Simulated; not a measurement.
Ideal-gas functions of BrClH2OSSi, SMILES `O[Si](S)(Cl)Br` at 298.15 K and 1 bar, from a frequency run at PBE0-D4/def2-TZVP.

Molar mass 193.53 g/mol, point group C1 (symmetry number 1), electronic degeneracy 1, moments of inertia 284.807, 453.739, 565.583 u Å². Harmonic wavenumbers (cm⁻¹, unscaled): 88, 134, 180, 200, 218, 251, 257, 385, 535, 592, 765, 835, 961, 2713, 3912.

Use S(trans) = R[1.5 ln M + 2.5 ln T − 1.1517]; rotational temperatures θ = 24.2544 K / I; S(rot) = R[ln(√π/σ · √(T³/θAθBθC)) + 1.5]; for each mode x = 1.438777 ν̃/T, S = R[x/(eˣ − 1) − ln(1 − e⁻ˣ)] and H = RT x/(eˣ − 1); 1 cm⁻¹ = 0.0119627 kJ/mol; R = 8.31446 J/(mol·K).

Q: By hand: the entropy, in J/(mol·K).

A: Translation 174.5. Rotation: θ = 0.0852, 0.0535, 0.0429 K, giving 123.8. Vibration, mode by mode: 15.50, 12.08, 9.74, 8.92, 8.27, 7.21, 7.04, 4.27, 2.41, 1.94, 0.99, 0.76, 0.46, 0.00, 0.00, in all 79.6. Electronic 0.0. Sum 377.9 J/(mol·K).

Q: By hand: H − E and G − E in kJ/mol, counted from the electronic energy.

A: Zero-point energy ½ × 12026 × 0.0119627 = 71.9; thermal vibration 13.0; translation, rotation and pV give 4 RT = 9.9. H − E = 94.8 kJ/mol, and G − E = 94.8 − 298.15 × 377.9/1000 = -17.9 kJ/mol.

Vibration gives 21 % of the entropy, 27.6 J/(mol·K) of it from the modes under 150 cm⁻¹: soft modes count most, and the harmonic formula is weakest for them. The sum counts one conformer and one mirror image; others add a mixing term.

Wall-clock times of runs on this molecule (7 atoms): PBE0-D4/def2-TZVP relaxation, 52 s; PBE0-D4/def2-TZVP vibrational analysis, 53 s. They ran on 4 threads of AMD EPYC 9R45. The hosts were shared, and the program was a development build.
